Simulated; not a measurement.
A set of 12 reactions (substitution), with CCSD(T)/CBS values in kJ/mol:

| reaction | ΔE |
| --- | --- |
| `C[SiH2][Al]1[CH2][SiH2]1` + `C[O][GeH]([OH])[OH]` → `C[O][GeH]([OH])[O]C` + `[SiH3][Al]1[CH2][SiH2]1` | 93.5 |
| `FBOC(F)(F)F` + `OBCl` → `FC(F)(F)OBCl` + `OBF` | 4.5 |
| `NBC(N)S` + `O[SiH3]` → `NC(S)O[SiH3]` + `BN` | 47.4 |
| `CC(O)CF` + NH₃ → `CC(N)O` + `CF` | 30.5 |
| `NC(N)=S` + H₂Se → `NC(=S)[SeH]` + NH₃ | 22.1 |
| `F[CH2][SnH2][F]` + `CCN` → `CCNCF` + `[F][SnH3]` | -9.3 |
| `C[N]1B[SiH2][AlH]1` + `[CH3][Al]([OH])[OH]` → `C[O][Al]([CH3])[OH]` + `B1[NH][AlH][SiH2]1` | 31.4 |
| `C=C(Br)BC` + H–F → `C=C(F)BC` + HBr | 35.9 |
| `CCOB(F)Cl` + `[OH][Al]([F])[O][SiH3]` → `C[O][Al]([F])[O][SiH3]` + `COB(F)Cl` | 77.9 |
| `C=C(Br)BC` + `OCS` → `COCS` + `BC(=C)Br` | 86.0 |
| `OC(O)Cl` + H₂Se → `OC(O)[SeH]` + HCl | 6.4 |
| `OC(S)S` + CH₃SH → `CSC(O)S` + H₂S | -9.9 |

Computed with an electronic-structure code on PBE0-D4/def2-TZVP structures; ΔE is electronic, products minus reactants. CCSD(T)/CBS is the MP2 limit (def2-TZVPP, def2-QZVPP) plus CCSD(T) − MP2 in def2-TZVPP, frozen cores. This one scheme is used for every species. Functionals use def2-TZVPP. B3LYP here is the variant with VWN-RPA as its local correlation; programs differ in this. Elements past krypton have def2 core potentials. For Br, Ge, Se, Sn outer-core shells are correlated without core-valence functions, which leaves a few kJ/mol of doubt a bond. Scalar relativity is left out up to krypton. One conformer a species, not always the lowest.

(1) Give the mean, mean absolute and largest difference (level minus CCSD(T)/CBS, kJ/mol) for: PBE-D4, r2SCAN-D4, PBE0-D4, B3LYP-D4, ωB97M-V, PBE, PBE0, HF/def2-TZVPP, SCS-MP2/def2-TZVPP, CCSD/def2-TZVPP, MP2/def2-QZVPP, HF/CBS(def2), MP2/CBS(def2), CCSD/CBS(def2). (Estimate.)

The largest T1 diagnostic in the set is 0.016, for `NC(N)=S` (customary mark 0.02).

CCSD(T)/CBS is a level of theory with its own doubt, and the functionals carry their triple-zeta basis error, so these figures describe this set and don't rank the functionals.

Results:

(1) The calculation gave: 
```
             level  mean  mean absolute  largest
            PBE-D4  -2.8            3.3    -13.2
         r2SCAN-D4  -2.5            4.0    -17.2
           PBE0-D4  -1.5            3.7    -11.2
          B3LYP-D4  -4.7            6.0    -16.0
           ωB97M-V  -1.9            5.0    -16.4
               PBE  -2.5            4.3    -18.6
              PBE0  -1.2            4.9    -16.0
     HF/def2-TZVPP  -5.4           14.9     35.0
SCS-MP2/def2-TZVPP  -2.2            2.5     -6.5
   CCSD/def2-TZVPP  -2.1            4.0     -8.8
    MP2/def2-QZVPP   1.8            4.1     13.3
      HF/CBS(def2)  -5.3           14.9     34.9
     MP2/CBS(def2)   2.7            5.0     15.6
    CCSD/CBS(def2)   0.1            1.6      6.5
```

Wall times of runs on species here (2 to 14 atoms): PBE-D4/def2-TZVPP single point (45 runs), 0.2 to 5.5 s each on 2 to 4 threads, plus one NVIDIA H100 GPU for 2 of the runs; B3LYP-D4/def2-TZVPP single point (45 runs), 0.25 to 11 s each on 2 to 4 threads, plus one NVIDIA H100 GPU for 2 of the runs; B97M-V/def2-TZVPP single point (38 runs), 0.45 to 17 s each on 2 to 4 threads; CCSD(T)/def2-QZVPP single point (12 runs), 0.75 s to 4.8 min each on 2 to 4 threads, plus one NVIDIA H100 GPU for one of the runs; PBE0-D4/def2-TZVP relaxation (45 runs), 0.6 s to 1.7 min each on 2 to 4 threads, plus one NVIDIA H100 GPU for 3 of the runs; PBE0-D4/def2-TZVP vibrational analysis (38 runs), 1.2 s to 4.2 min each on 2 to 4 threads. They ran on various AMD EPYC, Arm Neoverse and Intel Xeon processors (where recorded). Some hosts and some GPUs were shared with other jobs. The program was a development build.
